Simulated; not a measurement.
Group IV nanocrystal family: PBE0-D4/def2-SVP single points on relaxed structures, gas phase. Binding counts from free atoms in the multiplicity of their measured ground term, without zero-point energy. The structures are stationary points that may keep the symmetry of their start.

(1) Estimate the order by gap (eV), lowest first.
A. C24H30 (singlet)
B. Si19H28 (singlet)
C. Si18H24 (singlet)
D. Si43H56, disc (singlet)
E. Ge18H24 (singlet)
F. Si50H52 (singlet)
G. C44H42 (singlet)
H. Ge24H32 (singlet)
I. C14H20 (singlet)

(1) F (4.69), D (5.09), E (5.35), C (5.47), H (5.55), B (5.80), G (7.44), A (7.83), I (8.70).

In full:

```json
{"species": "C44H42", "atoms": "86", "state": "singlet", "geometry": "r2SCAN-D4/def2-SVP", "HOMO (eV)": "-6.38", "LUMO (eV)": "1.05", "gap (eV)": "7.44", "binding per atom (eV)": "5.32", "point group (within 0.1 Å)": "D3d"}
{"species": "Ge24H32", "atoms": "56", "state": "singlet", "geometry": "r2SCAN-D4/def2-SVP", "HOMO (eV)": "-6.77", "LUMO (eV)": "-1.22", "gap (eV)": "5.55", "binding per atom (eV)": "2.94", "point group (within 0.1 Å)": "Cs"}
{"species": "Si18H24", "atoms": "42", "state": "singlet", "geometry": "PBE-D4/def2-SVP", "HOMO (eV)": "-7.06", "LUMO (eV)": "-1.59", "gap (eV)": "5.47", "binding per atom (eV)": "3.29", "point group (within 0.1 Å)": "D3h"}
{"species": "Si50H52", "atoms": "102", "state": "singlet", "geometry": "PBE-D4/def2-SVP", "HOMO (eV)": "-6.72", "LUMO (eV)": "-2.04", "gap (eV)": "4.69", "binding per atom (eV)": "3.48", "point group (within 0.1 Å)": "–"}
{"species": "Si43H56, disc", "atoms": "99", "state": "singlet", "geometry": "PBE-D4/def2-SVP", "HOMO (eV)": "-6.93", "LUMO (eV)": "-1.85", "gap (eV)": "5.09", "binding per atom (eV)": "3.32", "point group (within 0.1 Å)": "–"}
{"species": "C24H30", "atoms": "54", "state": "singlet", "geometry": "PBE-D4/def2-SVP", "HOMO (eV)": "-6.77", "LUMO (eV)": "1.06", "gap (eV)": "7.83", "binding per atom (eV)": "4.93", "point group (within 0.1 Å)": "–"}
{"species": "Ge20H30", "atoms": "50", "state": "singlet", "geometry": "PBE-D4/def2-SVP", "HOMO (eV)": "-6.97", "LUMO (eV)": "-1.43", "gap (eV)": "5.53", "binding per atom (eV)": "2.88", "point group (within 0.1 Å)": "D3d"}
{"species": "C14H20", "atoms": "34", "state": "singlet", "geometry": "PBE-D4/def2-SVP", "HOMO (eV)": "-7.45", "LUMO (eV)": "1.25", "gap (eV)": "8.70", "binding per atom (eV)": "4.76", "point group (within 0.1 Å)": "D3d"}
{"species": "Si19H28", "atoms": "47", "state": "singlet", "geometry": "PBE-D4/def2-SVP", "HOMO (eV)": "-7.20", "LUMO (eV)": "-1.39", "gap (eV)": "5.80", "binding per atom (eV)": "3.23", "point group (within 0.1 Å)": "C3v"}
{"species": "Ge18H24", "atoms": "42", "state": "singlet", "geometry": "PBE-D4/def2-SVP", "HOMO (eV)": "-6.77", "LUMO (eV)": "-1.42", "gap (eV)": "5.35", "binding per atom (eV)": "2.92", "point group (within 0.1 Å)": "D3h"}
```

The gap (eV) runs from 4.69 (Si50H52) to 8.70 (C14H20).

Run times: 37 of the runs behind this (inputs of 34 to 102 atoms) took 3.9 s to 1.7 min of wall time each (median 18 s), on one NVIDIA H100 GPU, with 2 to 11 threads of AMD EPYC 7R13. For example: PBE0-D4/def2-SVP single point (21 runs, 34 to 102 atoms), 3.9 s to 1.7 min each on one NVIDIA H100 GPU, with 2 to 11 threads; PBE-D4/def2-SVP relaxation (8 runs, 34 to 102 atoms), 10 to 60 s each on one NVIDIA H100 GPU, with 2 to 11 threads; r2SCAN-D4/def2-SVP relaxation (2 runs, 56 to 86 atoms), 28 to 30 s each on one NVIDIA H100 GPU, with 4 to 11 threads. Launch command of the longest: `dft run in.yaml --threads 11 --pin off --events-out ev --progress --plain --max-ram 174080MiB --backend cuda --devices 0, --max-vram 75GiB`. The times give a sense of scale, and aren't a controlled comparison. The hosts and some GPUs were shared with other jobs. The program was a development build.
